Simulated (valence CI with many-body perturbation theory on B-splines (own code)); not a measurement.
# Hyperfine factors and g values of At62+

Level of theory: relativistic CI+MBPT: five valence electrons over a frozen Dirac-Fock core [Ar], a basis of 7 s, 7 p, 8 d, 6 f, 4 g, 1 h functions for each j, with the one-electron correlation potential Σ1 (screened to all orders), the two-electron term Σ2, the three-electron term Σ3, Breit, model QED; selected single and double excitations, second order for the rest, scaled by the run's own slope (own B-spline code, finite nucleus).

The last digits are not significant, and no measured levels were compared; by estimate large intervals hold to a few tenths of a per cent, small ones and those within an open d or f shell to about a per cent. Excitations out of the core, of the other parity, are not computed and may begin above about 301 eV (a cautious bound); beyond it only levels of the ground parity were kept, without lifetimes. Only levels of the ground parity were solved; by the run's estimate the other parity begins above the list, which can be wrong where configurations are misplaced.

A/g_I is the dipole constant over the nuclear g factor μ/I (μ in nuclear magnetons, uniformly magnetised nucleus), B/Q the quadrupole constant per barn. Both hold the static response of the core; the bare values leave it out. Large factors of s and p1/2 electrons are usually good to 5 to 10 %; those of open d and f shells near neutrality can be off by tens of per cent, and small factors of p3/2, d and f electrons come from cancelling terms and can be off by a factor of two or in sign, in half-filled shells by more. B is blank for J = 1/2, where it vanishes, and for nearly pure S terms. Energies count from the lowest level.

Levels are named by their leading jj configuration (3d3/2^4 stands for four electrons in 3d with j = 3/2), which in mixed levels can hold well under half, so a name can repeat and another be missing. Letters in brackets count levels of one name in rising energy.

```csv
Level,E (× 10³ cm⁻¹),g,A/g_I (MHz),A/g_I bare,B/Q (MHz/b),B/Q bare
(3d3/2^4 3d5/2) J=5/2,0.00,1.233,61700,63200,123000,123000
(3d3/2^3 3d5/2^2) J=5/2 [a],986.48,1.315,35900,37700,41200,41300
(3d3/2^3 3d5/2^2) J=7/2 [a],1091.7,1.157,71100,72200,129000,130000
(3d3/2^3 3d5/2^2) J=11/2,1098.2,1.086,93200,93900,-9450,-9910
(3d3/2^3 3d5/2^2) J=3/2 [a],1114.9,1.115,93700,94600,106000,107000
(3d3/2^3 3d5/2^2) J=9/2,1159.0,1.122,82700,83600,133000,134000
(3d3/2^3 3d5/2^2) J=5/2 [b],1200.9,1.118,85100,86000,-12600,-12600
(3d3/2^3 3d5/2^2) J=7/2 [b],1240.3,1.058,102000,102000,-145000,-146000
(3d3/2^3 3d5/2^2) J=1/2,1250.1,1.728,-49800,-46000,,
(3d3/2^3 3d5/2^2) J=3/2 [b],1426.0,0.802,162000,161000,-145000,-146000
(3d3/2^2 3d5/2^3) J=5/2 [a],2066.8,1.326,24300,26100,5130,5180
(3d3/2^2 3d5/2^3) J=11/2,2149.8,1.086,90300,91000,1380,1410
(3d3/2^2 3d5/2^3) J=7/2 [a],2152.4,1.203,60000,61200,-3450,-3480
(3d3/2^2 3d5/2^3) J=9/2 [a],2171.2,1.135,77800,78700,-8560,-8630
(3d3/2^2 3d5/2^3) J=13/2,2193.5,1.061,97700,98300,-72.8,-61.1
(3d3/2^2 3d5/2^3) J=1/2 [a],2229.6,0.408,271000,269000,,
(3d3/2^2 3d5/2^3) J=3/2 [a],2239.5,1.151,75300,76300,1830,1810
(3d3/2^2 3d5/2^3) J=5/2 [b],2245.7,1.018,108000,109000,-7910,-7930
(3d3/2^2 3d5/2^3) J=9/2 [b],2294.0,1.091,89700,90400,2100,2120
(3d3/2^2 3d5/2^3) J=7/2 [b],2316.8,0.975,120000,121000,-2150,-2170
(3d3/2^2 3d5/2^3) J=3/2 [b],2340.2,0.856,150000,150000,7850,7960
(3d3/2^2 3d5/2^3) J=5/2 [c],2344.2,1.045,101000,102000,7410,7420
(3d3/2^2 3d5/2^3) J=7/2 [c],2404.2,1.021,109000,109000,2020,2030
(3d3/2^2 3d5/2^3) J=1/2 [b],2407.6,1.733,-72700,-69100,,
(3d3/2^2 3d5/2^3) J=9/2 [c],2490.2,1.100,87300,88100,26100,26400
(3d3/2^2 3d5/2^3) J=3/2 [c],2641.6,1.171,69600,70700,-22100,-22300
(3d3/2^2 3d5/2^3) J=5/2 [d],2685.9,1.168,69500,70600,19700,19900
(3d3/2 3d5/2^4) J=5/2 [a],3250.6,1.250,40600,42100,-49200,-49300
(3d3/2 3d5/2^4) J=7/2 [a],3339.6,1.170,69400,70500,-143000,-144000
(3d3/2 3d5/2^4) J=11/2,3347.5,1.066,94500,95100,8310,8770
(3d3/2 3d5/2^4) J=3/2 [a],3371.0,1.010,100000,101000,-110000,-111000
(3d3/2 3d5/2^4) J=9/2,3418.6,1.110,83500,84300,-153000,-154000
(3d3/2 3d5/2^4) J=5/2 [b],3465.7,1.103,84900,85600,24900,25100
(3d3/2 3d5/2^4) J=7/2 [b],3499.7,1.020,105000,106000,162000,163000
(3d3/2 3d5/2^4) J=1/2,3562.2,1.405,-31900,-29900,,
(3d3/2 3d5/2^4) J=3/2 [b],3725.4,0.845,159000,159000,162000,163000
(3d5/2^5) J=5/2,4513.1,1.155,66400,67400,-151000,-152000
```

Cost: the run behind this took 60 s on one thread of Intel Xeon at 2.3 GHz. The host was shared with other jobs, which can slow a run.
